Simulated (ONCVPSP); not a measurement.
# LDA (Perdew-Zunger) ONCV dataset for Cr, scalar-relativistic all-electron reference.

ONCVPSP 4.0.1 was run on this input:

```
# ATOM AND REFERENCE CONFIGURATION
# atsym  z   nc   nv     iexc    psfile
  Cr 24.00    3    4        3      upf
#
#   n    l    f
    1    0    2.00
    2    0    2.00
    2    1    6.00
    3    0    2.00
    3    1    6.00
    3    2    5.50
    4    0    0.50
#
# PSEUDOPOTENTIAL AND OPTIMIZATION
# lmax
    2
#
#   l,   rc,      ep,       ncon, nbas, qcut
    0    1.40    0.00    3    6    7.90
    1    1.35    0.00    4    7   10.10
    2    1.15    0.00    4    9   14.00
#
# LOCAL POTENTIAL
# lloc, lpopt,  rc(5),   dvloc0
    4    5    0.80    1.00
#
# VANDERBILT-KLEINMAN-BYLANDER PROJECTORs
# l, nproj, debl
    0    2    3.20
    1    2    0.80
    2    2    1.30
#
# MODEL CORE CHARGE
# icmod, fcfact, rcfact
    3    5.75    1.00
#
# LOG DERIVATIVE ANALYSIS
# epsh1, epsh2, depsh
   -4.00    5.00    0.02
#
# OUTPUT GRID
# rlmax, drl
    6.00    0.01
#
# TEST CONFIGURATIONS
# ncnf
    4
# nvcnf
#   n    l    f
    4
    3    0    2.00
    3    1    6.00
    3    2    5.00
    4    0    1.00
#
    4
    3    0    2.00
    3    1    6.00
    3    2    5.00
    4    0    0.00
#
    4
    3    0    2.00
    3    1    6.00
    3    2    4.00
    4    0    0.00
#
    4
    3    0    1.00
    3    1    6.00
    3    2    5.00
    4    0    1.00
#
```

Command:

```bash
oncvpsp.x < Cr.dat > Cr.out
```

Resulting log (shortened: citation, most of the input echo, consistency checks and plot data are left out):

```
ONCVPSP  (Optimized Norm-Conservinng Vanderbilt PSeudopotential)
scalar-relativistic version 4.0.1

#   n    l    f        energy (Ha)
    1    0    2.00    -2.1555253E+02
    2    0    2.00    -2.4402415E+01
    2    1    6.00    -2.0538318E+01
    3    0    2.00    -2.6542083E+00
    3    1    6.00    -1.6191444E+00
    3    2    5.50    -7.8783783E-02
    4    0    0.50    -1.4355032E-01

Reference configufation results
  iterations    33
  all-electron total energy (Ha)   -1.04845137D+03

Begin loop to  construct optimized pseudo wave functions
and semi-local pseudopoentials for all angular momenta

Calculating optimized projector #   1

 for l=   0

    Fraction of norm inside rc  0.916077
    Optimizing pswf for qcut=   7.89 a_B^-1,  ecut=  31.10 Ha
    Residual kinetic energy error=  9.76D-06 Ha

    Energy error per electron        Cutoff
         Ha          eV             Ha
         0.01000     0.27211       13.82
         0.00100     0.02721       21.61
         0.00010     0.00272       26.31
         0.00001     0.00027       31.62

Calculating optimized projector #   2

 for l=   0

    Fraction of norm inside rc  0.030071
    Optimizing pswf for qcut=   7.89 a_B^-1,  ecut=  31.10 Ha
    Residual kinetic energy error=  3.52D-06 Ha

    Energy error per electron        Cutoff
         Ha          eV             Ha
         0.01000     0.27211        5.21
         0.00100     0.02721       16.96
         0.00010     0.00272       24.13
         0.00001     0.00027       29.10

WARNING wellstate: negative energy specified for n= 4 l=  1
WARNING scattering state with energy  0.25000000
WARNING will be used for the first projector

   Wellstate for l =  1  n =  4
     eigenvalue =   0.2500
     asymptotic potential =   0.7500
     half-point radius =  3.7168

Calculating optimized projector #   1

 for l=   1

    Fraction of norm inside rc  0.844259
    Optimizing pswf for qcut=  10.09 a_B^-1,  ecut=  50.89 Ha
    Residual kinetic energy error=  4.14D-08 Ha

    Energy error per electron        Cutoff
         Ha          eV             Ha
         0.01000     0.27211       21.04
         0.00100     0.02721       27.68
         0.00010     0.00272       33.73
         0.00001     0.00027       38.83

Calculating optimized projector #   2

 for l=   1

    Fraction of norm inside rc  0.056531
    Optimizing pswf for qcut=  10.09 a_B^-1,  ecut=  50.89 Ha
    Residual kinetic energy error=  5.07D-08 Ha

    Energy error per electron        Cutoff
         Ha          eV             Ha
         0.01000     0.27211       15.82
         0.00100     0.02721       22.72
         0.00010     0.00272       28.79
         0.00001     0.00027       33.96

   Wellstate for l =  2  n =  4
     eigenvalue =   1.2212
     asymptotic potential =   1.7212
     half-point radius =  2.8530

Calculating optimized projector #   1

 for l=   2

    Fraction of norm inside rc  0.424084
    Optimizing pswf for qcut=  14.00 a_B^-1,  ecut=  97.94 Ha
    Residual kinetic energy error=  3.95D-05 Ha

    Energy error per electron        Cutoff
         Ha          eV             Ha
         0.01000     0.27211       54.90
         0.00100     0.02721       68.93
         0.00010     0.00272       82.06

Calculating optimized projector #   2

 for l=   2

    Fraction of norm inside rc  0.155538
    Optimizing pswf for qcut=  14.00 a_B^-1,  ecut=  97.94 Ha
    Residual kinetic energy error=  6.73D-07 Ha

    Energy error per electron        Cutoff
         Ha          eV             Ha
         0.01000     0.27211       54.15
         0.00100     0.02721       68.85
         0.00010     0.00272       80.39
         0.00001     0.00027       89.08

Construct Vanderbilt / Kleinmman-Bylander projectors

B matrix Hermiticity error, ll=   0
   1   2    1.7793E-04

  Orthonormal projector coefficients  1.4080E+01  1.9652E+00

B matrix Hermiticity error, ll=   1
   1   2    1.6964E-04

  Orthonormal projector coefficients  7.3209E+00  1.0194E+00

B matrix Hermiticity error, ll=   2
   1   2    1.2590E-04

  Orthonormal projector coefficients -7.7754E+00 -1.8034E+00

Model core correction analysis
  based on d2Exc/dn_idn_j

d2excae - all-electron derivatives

   -3.921384D-02   -3.627792D-02   -2.204389D-02   -1.961497D-03
   -3.627847D-02   -3.445731D-02   -2.189049D-02   -2.510542D-03
   -2.204466D-02   -2.189074D-02   -1.960788D-02   -1.121883D-02
   -1.961486D-03   -2.510352D-03   -1.121011D-02   -3.230922D-02

d2excps - pseudofunction derivatives with no core correction

   -4.506049D-02   -3.956540D-02   -2.484895D-02   -2.376394D-03
   -3.956618D-02   -3.761000D-02   -2.472169D-02   -2.684832D-03
   -2.484987D-02   -2.472202D-02   -2.112039D-02   -1.134433D-02
   -2.376481D-03   -2.684651D-03   -1.133561D-02   -3.233606D-02

rms 2nd derivative error    2.502920E-03

rmatch, rhocmatch    0.4598   30.4590

Teter function model core charge with specified parameters

d2excps - pseudofunction derivatives with core correction

   -4.040998D-02   -3.773994D-02   -2.398962D-02   -2.093796D-03
   -3.774037D-02   -3.668973D-02   -2.424192D-02   -2.575800D-03
   -2.399037D-02   -2.424223D-02   -2.085900D-02   -1.129351D-02
   -2.093786D-03   -2.575612D-03   -1.128479D-02   -3.231886D-02

rms 2nd derivative error    1.390582E-03

Pseudoatom total energy  -86.894565

Diagnostic tests using Vanderbilt-Kleinman-Bylander pseudopotentials
  1 or more projectors used as specified by nproj input data

   l    rcore       rmatch      e in        delta e   norm test  slope test

   0   1.4073591   1.4500896  -2.6542083   0.0000149   1.0001511   1.0001510
   0   1.4073591   1.4500896  -0.1435503   0.0000035   1.0000457   1.0000351

   1   1.3577413   1.3989653  -1.6191444  -0.0000042   1.0001209   1.0001360
   1   1.3577413   1.3989653   0.2500000   0.0000157   1.0002705   1.0002705

   2   1.1552382   1.1903138  -0.0787838   0.0000057   1.0000719   1.0000548
   2   1.1552382   1.1903138   1.2212162  -0.0000074   1.0002391   1.0002391

 Testing for bound ghosts
   n   l    E NL Schr. Eq   E Basis Diag.   E Cutoff

   1   0       -2.654193       -2.654200     64.59
   2   0       -0.143547        0.020961     64.59

   2   1       -1.619149       -1.619040    120.99

   3   2       -0.078778       -0.037436    331.52

 Testing for highly-localized positive-energy ghosts
       l    <radius>/rc     E Basis Diag.   E Cutoff

Test configuration 0

   n   l     f        eae           eps        diff
   1   0  2.0000 -215.55252840
   2   0  2.0000  -24.40241540
   2   1  6.0000  -20.53831838
   3   0  2.0000   -2.65420831   -2.65419340    1.49D-05
   3   1  6.0000   -1.61914441   -1.61914859   -4.18D-06
   3   2  5.5000   -0.07878378   -0.07877811    5.67D-06
   4   0  0.5000   -0.14355032   -0.14354685    3.47D-06

    Total energies and differences
      AE_ref= -1.04845137D+03  AE_tst= -1.04845137D+03  dif=  0.00D+00
      PS_ref= -8.68945649D+01  PS_tst= -8.68945649D+01  dif= -2.84D-14
      PSP excitation error=  2.84D-14

Test configuration 1

psatom: WARNING lschvkbb convergence error n,l,iter=   3   2  11
ea(ii),et,emin,emax -8.072552E-02 -8.879808E-02 -8.879808E-02 -8.879808E-02
run_config: WARNING for fully non-local PS atom, stg. 1
 WARNING no output for configuration 2

Test configuration 2

psatom: WARNING lschvkbb convergence error n,l,iter=   3   2   9
ea(ii),et,emin,emax -1.031097E-01 -1.134207E-01 -1.134207E-01 -1.134207E-01
run_config: WARNING for fully non-local PS atom, stg. 1
 WARNING no output for configuration 3

Test configuration 3

psatom: WARNING lschvkbb convergence error n,l,iter=   3   2   3
ea(ii),et,emin,emax -7.877811E-02 -8.665593E-02 -8.665593E-02 -8.665593E-02
run_config: WARNING for fully non-local PS atom, stg. 1
 WARNING no output for configuration 4

Test configuration 4

psatom: WARNING lschvkbb convergence error n,l,iter=   3   2   3
ea(ii),et,emin,emax -7.877811E-02 -8.665593E-02 -8.665593E-02 -8.665593E-02
run_config: WARNING for fully non-local PS atom, stg. 1
 WARNING no output for configuration 5
```

The run took about 2.6 s on one core of a shared server CPU.
